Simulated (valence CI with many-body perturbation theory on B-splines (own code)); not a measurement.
# E1 transitions of Lr⁸⁹⁺

Calculated by valence CI with perturbative core correlation (CI+MBPT): four valence electrons over a frozen Dirac-Fock core [Ne], a basis of 11 s, 11 p, 9 d, 7 f, 5 g, 2 h, 1 i functions for each j, with the one-electron correlation potential Σ1 (screened to all orders), the two-electron term Σ2, the three-electron term Σ3, Breit, model QED; selected single and double excitations, second order for the rest (own B-spline code, finite nucleus).

The last digits are not significant, and no measured levels were compared; by estimate large intervals hold to a few tenths of a per cent, small ones and those within an open d or f shell to about a per cent.

Lines 201 to 250 of 274 in falling wavelength, among levels below 365.25 Ry, chosen from the strongest by gf and those to the six lowest levels. Wavelengths and rates use the calculated energies. Electric multipoles are in the length gauge, E1 and E2 with the static RPA response of the core. Weak lines are less certain than strong ones. Lines between different terms over intervals too small for the method are left out, as are lines whose strength nearly cancels. The highest levels of a list are the least certain.

Levels are named by their leading jj configuration (3d3/2^4 stands for four electrons in 3d with j = 3/2), which in mixed levels can hold well under half, so a name can repeat and another be missing. Letters in brackets count levels of one name in rising energy.

| λ vac (Å) | Upper | Lower | A (s⁻¹) | S (a.u.) |
| --- | --- | --- | --- | --- |
| 5.430 | (3s^2 3p3/2 3d3/2) J=2 | (3s^2 3p1/2 3p3/2) J=1 | 3.33e+13 | 1.32e-02 |
| 5.429 | (3s^2 3p1/2 3d3/2) J=1 | (3s^2 3p1/2^2) J=0 | 1.23e+14 | 2.92e-02 |
| 5.427 | (3s 3p1/2 3d3/2^2) J=1 [b] | (3s 3p1/2^2 3d3/2) J=1 | 7.98e+13 | 1.89e-02 |
| 5.427 | (3s^2 3d3/2 3d5/2) J=1 | (3s^2 3p1/2 3d5/2) J=2 | 1.01e+14 | 2.39e-02 |
| 5.414 | (3s 3p1/2 3d3/2^2) J=2 [b] | (3s 3p1/2^2 3d3/2) J=1 | 2.23e+13 | 8.74e-03 |
| 5.396 | (3s 3p1/2 3p3/2 3d3/2) J=2 [e] | (3s 3p1/2^2 3p3/2) J=2 | 3.28e+13 | 1.27e-02 |
| 5.378 | (3s 3p1/2 3p3/2 3d3/2) J=1 [d] | (3s 3p1/2^2 3p3/2) J=2 | 8.16e+11 | 1.88e-04 |
| 5.344 | (3s 3p1/2 3p3/2 3d3/2) J=2 [f] | (3s^2 3p1/2 3d3/2) J=2 | 4.63e+13 | 1.74e-02 |
| 5.331 | (3s 3p1/2 3p3/2 3d3/2) J=2 [f] | (3s 3p1/2^2 3p3/2) J=1 | 1.07e+10 | 4.01e-06 |
| 5.259 | (3s 3p1/2 3p3/2 3d3/2) J=2 [f] | (3s 3p1/2^2 3p3/2) J=2 | 1.64e+12 | 5.90e-04 |
| 5.245 | (3s^2 3d3/2^2) J=0 [b] | (3s 3p1/2^2 3p3/2) J=1 | 1.01e+12 | 7.20e-05 |
| 4.884 | (3s 3p1/2 3p3/2 3d5/2) J=2 [a] | (3s^2 3p1/2 3d3/2) J=2 | 6.60e+09 | 1.90e-06 |
| 4.873 | (3s 3p1/2 3p3/2 3d5/2) J=2 [a] | (3s 3p1/2^2 3p3/2) J=1 | 7.70e+10 | 2.20e-05 |
| 4.858 | (3s 3p1/2 3p3/2 3d5/2) J=3 [a] | (3s^2 3p1/2 3d3/2) J=2 | 5.07e+09 | 2.01e-06 |
| 4.828 | (3s 3p1/2 3p3/2 3d5/2) J=3 [b] | (3s^2 3p1/2 3d3/2) J=2 | 1.38e+09 | 5.36e-07 |
| 4.819 | (3s 3p1/2 3p3/2 3d5/2) J=1 [a] | (3s^2 3p1/2 3d3/2) J=2 | 1.05e+11 | 1.75e-05 |
| 4.813 | (3s 3p1/2 3p3/2 3d5/2) J=2 [a] | (3s 3p1/2^2 3p3/2) J=2 | 4.18e+11 | 1.15e-04 |
| 4.808 | (3s 3p1/2 3p3/2 3d5/2) J=1 [a] | (3s 3p1/2^2 3p3/2) J=1 | 5.13e+11 | 8.44e-05 |
| 4.803 | (3s 3p1/2 3p3/2 3d5/2) J=2 [b] | (3s^2 3p1/2 3d3/2) J=2 | 4.79e+11 | 1.31e-04 |
| 4.793 | (3s 3p1/2 3p3/2 3d5/2) J=2 [b] | (3s 3p1/2^2 3p3/2) J=1 | 2.81e+11 | 7.64e-05 |
| 4.789 | (3s 3p1/2 3p3/2 3d5/2) J=3 [c] | (3s^2 3p1/2 3d3/2) J=2 | 2.97e+10 | 1.13e-05 |
| 4.787 | (3s 3p1/2 3p3/2 3d5/2) J=3 [a] | (3s 3p1/2^2 3p3/2) J=2 | 1.82e+11 | 6.91e-05 |
| 4.776 | (3s 3p1/2 3p3/2 3d5/2) J=1 [b] | (3s^2 3p1/2 3d3/2) J=2 | 2.72e+09 | 4.39e-07 |
| 4.768 | (3s^2 3p3/2 3d5/2) J=2 | (3s^2 3p1/2 3p3/2) J=2 | 1.96e+11 | 5.25e-05 |
| 4.765 | (3s 3p1/2 3p3/2 3d5/2) J=1 [b] | (3s 3p1/2^2 3p3/2) J=1 | 1.14e+11 | 1.83e-05 |
| 4.758 | (3s 3p1/2 3p3/2 3d5/2) J=3 [b] | (3s 3p1/2^2 3p3/2) J=2 | 3.95e+09 | 1.47e-06 |
| 4.749 | (3s 3p1/2 3p3/2 3d5/2) J=1 [a] | (3s 3p1/2^2 3p3/2) J=2 | 9.32e+09 | 1.48e-06 |
| 4.745 | (3s^2 3p3/2 3d5/2) J=2 | (3s^2 3p1/2 3p3/2) J=1 | 4.24e+09 | 1.12e-06 |
| 4.743 | (3s 3p1/2 3p3/2 3d5/2) J=2 [c] | (3s^2 3p1/2 3d3/2) J=2 | 1.84e+10 | 4.85e-06 |
| 4.739 | (3s 3p1/2 3p3/2 3d5/2) J=3 [d] | (3s^2 3p1/2 3d3/2) J=2 | 1.19e+08 | 4.38e-08 |
| 4.738 | (3s 3p1/2 3p3/2 3d5/2) J=1 [c] | (3s^2 3p1/2 3d3/2) J=2 | 2.67e+10 | 4.20e-06 |
| 4.734 | (3s 3p1/2 3p3/2 3d5/2) J=2 [b] | (3s 3p1/2^2 3p3/2) J=2 | 4.63e+11 | 1.21e-04 |
| 4.733 | (3s 3p1/2 3p3/2 3d5/2) J=2 [c] | (3s 3p1/2^2 3p3/2) J=1 | 1.68e+11 | 4.40e-05 |
| 4.728 | (3s 3p1/2 3p3/2 3d5/2) J=1 [c] | (3s 3p1/2^2 3p3/2) J=1 | 4.29e+10 | 6.71e-06 |
| 4.721 | (3s 3p1/2 3p3/2 3d5/2) J=0 | (3s 3p1/2^2 3p3/2) J=1 | 1.87e+12 | 9.73e-05 |
| 4.721 | (3s 3p1/2 3p3/2 3d5/2) J=3 [c] | (3s 3p1/2^2 3p3/2) J=2 | 6.83e+11 | 2.48e-04 |
| 4.717 | (3s^2 3p3/2 3d5/2) J=3 | (3s^2 3p1/2 3p3/2) J=2 | 5.15e+09 | 1.87e-06 |
| 4.707 | (3s 3p1/2 3p3/2 3d5/2) J=1 [b] | (3s 3p1/2^2 3p3/2) J=2 | 3.06e+11 | 4.72e-05 |
| 4.707 | (3s 3p1/2 3p3/2 3d5/2) J=2 [d] | (3s^2 3p1/2 3d3/2) J=2 | 9.43e+09 | 2.43e-06 |
| 4.697 | (3s 3p1/2 3p3/2 3d5/2) J=2 [d] | (3s 3p1/2^2 3p3/2) J=1 | 1.55e+11 | 3.97e-05 |
| 4.685 | (3s^2 3p3/2 3d5/2) J=1 | (3s^2 3p1/2 3p3/2) J=2 | 2.95e+11 | 4.50e-05 |
| 4.676 | (3s 3p1/2 3p3/2 3d5/2) J=2 [c] | (3s 3p1/2^2 3p3/2) J=2 | 6.00e+10 | 1.51e-05 |
| 4.672 | (3s 3p1/2 3p3/2 3d5/2) J=3 [d] | (3s 3p1/2^2 3p3/2) J=2 | 1.14e+10 | 4.03e-06 |
| 4.671 | (3s 3p1/2 3p3/2 3d5/2) J=1 [c] | (3s 3p1/2^2 3p3/2) J=2 | 1.24e+10 | 1.87e-06 |
| 4.663 | (3s^2 3p3/2 3d5/2) J=1 | (3s^2 3p1/2 3p3/2) J=1 | 1.66e+10 | 2.49e-06 |
| 4.646 | (3s^2 3d3/2 3d5/2) J=3 | (3s^2 3p1/2 3d3/2) J=2 | 1.74e+07 | 6.03e-09 |
| 4.641 | (3s 3p1/2 3p3/2 3d5/2) J=2 [d] | (3s 3p1/2^2 3p3/2) J=2 | 2.77e+11 | 6.82e-05 |
| 4.624 | (3s^2 3d3/2 3d5/2) J=2 | (3s^2 3p1/2 3d3/2) J=2 | 4.55e+10 | 1.11e-05 |
| 4.614 | (3s^2 3d3/2 3d5/2) J=2 | (3s 3p1/2^2 3p3/2) J=1 | 2.67e+10 | 6.47e-06 |
| 4.612 | (3s^2 3d3/2 3d5/2) J=1 | (3s^2 3p1/2 3d3/2) J=2 | 9.90e+09 | 1.44e-06 |

The run behind this needed 2.9 min on one thread of Arm Neoverse V2. The host was shared with other jobs.
